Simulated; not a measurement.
Reactions of C3H6OZn, SMILES `[ZnH][CH2]C1CO1`.

Computed with an electronic-structure code on PBE0-D4/def2-TZVP structures; ΔE is electronic, products minus reactants. CBS: MP2 limit from def2 TZ/QZ plus the TZ coupled-cluster correction, frozen cores. This one scheme is used for every species. DFT in def2-TZVPP. B3LYP here is the variant with VWN-RPA as its local correlation; programs differ in this. Scalar relativity is left out up to krypton. Each species was taken in one conformer, which may not be the lowest.

```csv
reaction,CCSD(T)/CBS(def2) (kJ/mol)
`[ZnH][CH2]C1CO1` + H–F → `[F][ZnH]` + `CC1CO1`,-97
`[ZnH][CH2]C1CO1` + H₂S → `S[CH2][ZnH]` + `C1CO1`,41
`[ZnH][CH2]C1CO1` + `NCF` → `FC[NH][ZnH]` + `CC1CO1`,?
`[ZnH][CH2]C1CO1` + `C[SiH2]O` → `C[SiH2][O][ZnH]` + `CC1CO1`,-89
`[ZnH][CH2]C1CO1` + `BNC` → `B[N](C)[ZnH]` + `CC1CO1`,-31
`[ZnH][CH2]C1CO1` + `OCF` → `FC[O][ZnH]` + `CC1CO1`,?
`[ZnH][CH2]C1CO1` + H₂O → `O[CH2][ZnH]` + `C1CO1`,114
```

(1) Fill in the missing values. (Estimate.)

Largest T1 diagnostic: 0.018, for `[F][ZnH]`.

## Answers

(1) The program gave: `[ZnH][CH2]C1CO1` + `NCF` → `FC[NH][ZnH]` + `CC1CO1`: -31.9 kJ/mol; `[ZnH][CH2]C1CO1` + `OCF` → `FC[O][ZnH]` + `CC1CO1`: -77.2 kJ/mol.

Wall times of runs on species here: PBE0-D4/def2-TZVP vibrational analysis (13 runs), 0.8 s to 3.2 min each. They ran on 2 to 4 threads of various AMD EPYC and Arm Neoverse processors (where recorded), plus one NVIDIA H100 GPU for one of the runs. Some shared hosts and GPUs; development build.
